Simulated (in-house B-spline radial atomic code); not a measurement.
Ionising the neptunium ion Np³²⁺ with different functionals

Computed with a B-spline radial code for spherical atoms: scalar-relativistic (spin-free X2C) Hamiltonian, Fermi nucleus of rms radius 5.74355 fm, spin-polarised at highest spin, spherical fractional occupations for the functionals. The ionisation energy is the difference of two self-consistent energies, [Kr] 4d10 4f14 5s1 → [Kr] 4d10 4f14, without Breit or QED terms; ε is the level of the shell that loses the electron (its least bound occupied spin orbital). There is no spin-orbit coupling in this Hamiltonian.

```json
{"method": "LDA PW92", "rung": "LDA", "ΔSCF (eV)": "?", "-ε(5s) (eV)": "?"}
{"method": "PBE", "rung": "GGA", "ΔSCF (eV)": "1157.24", "-ε(5s) (eV)": "1138.84"}
{"method": "BLYP", "rung": "GGA", "ΔSCF (eV)": "?", "-ε(5s) (eV)": "?"}
{"method": "BP86", "rung": "GGA", "ΔSCF (eV)": "1156.63", "-ε(5s) (eV)": "1138.61"}
{"method": "PBE0", "rung": "global hybrid", "ΔSCF (eV)": "1155.29", "-ε(5s) (eV)": "1141.63"}
{"method": "r2SCAN0", "rung": "global hybrid", "ΔSCF (eV)": "1153.63", "-ε(5s) (eV)": "1141.09"}
{"method": "wB97X", "rung": "range-separated hybrid", "ΔSCF (eV)": "1152.66", "-ε(5s) (eV)": "1142.94"}
```

What does LDA PW92 give?

ΔSCF 1157.87 eV, and -ε(5s) = 1139.74 eV.

What does BLYP give?

ΔSCF 1157.65 eV, and -ε(5s) = 1139.25 eV.

How do they compare with the NIST value?

NIST lists 1170 eV ± 60 (tabulated theory, ground level to ground level). Errors run from -17.34 to -12.13 eV; all lie within about twice that uncertainty, so the table can't rank the methods.

Time and hardware: 7 timed runs behind this took 0.21 to 1.1 s of wall time each (median 0.26 s), on one thread (processor not recorded).
